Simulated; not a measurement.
One change: `CCC[S][AlH2]` becomes `CCCBN`.

PBE0-D4/def2-TZVP geometries, multiplicity 1. Each molecule was computed in one conformer, which needn't be the lowest.

```
                                          property  `CCC[S][AlH2]`
size of the dipole moment (ωB97M-V/def2-TZVPP) / D            1.57
  size of the dipole moment (B3LYP/def2-TZVPP) / D            1.61
                HOMO energy (PBE0/def2-TZVPP) / eV           -7.17
              HOMO–LUMO gap (PBE0/def2-TZVPP) / eV            5.90
               LUMO energy (B3LYP/def2-TZVPP) / eV           -1.45
                 LUMO energy (PBE/def2-TZVPP) / eV           -2.01
```

Task: What does the change do to each property? (An estimate is asked.)

Result: The calculation gave: 
| property | `CCCBN` | shift |
| --- | --- | --- |
| size of the dipole moment (ωB97M-V/def2-TZVPP) / D | 1.68 | 0.11 |
| size of the dipole moment (B3LYP/def2-TZVPP) / D | 1.66 | 0.05 |
| HOMO energy (PBE0/def2-TZVPP) / eV | -8.05 | -0.88 |
| HOMO–LUMO gap (PBE0/def2-TZVPP) / eV | 8.64 | 2.74 |
| LUMO energy (B3LYP/def2-TZVPP) / eV | 0.35 | 1.80 |
| LUMO energy (PBE/def2-TZVPP) / eV | -0.38 | 1.63 |

With PBE0 the HOMO falls by 0.88 eV and the LUMO rises by 1.86 eV, so the gap widens by about 2.74 eV. PBE moves the HOMO by -0.63 eV and ωB97M-V by -1.02 eV. Dipoles are sizes alone; their direction can turn.

B3LYP here is the variant with VWN-RPA as its local correlation; programs differ in this.

Positive LUMOs are unbound, so they and the gaps depend on the basis.

Wall times of runs on species here (14 to 15 atoms): PBE0-D4/def2-TZVPP single point (2 runs), 2.5 to 4.9 s each; wB97M-V/def2-TZVPP single point (2 runs), 10 to 18 s each; PBE0-D4/def2-TZVP relaxation (2 runs), 37 to 49 s each. They ran on 4 threads of Arm Neoverse V1 or Arm Neoverse V2. The hosts were shared, and the program was a development build.
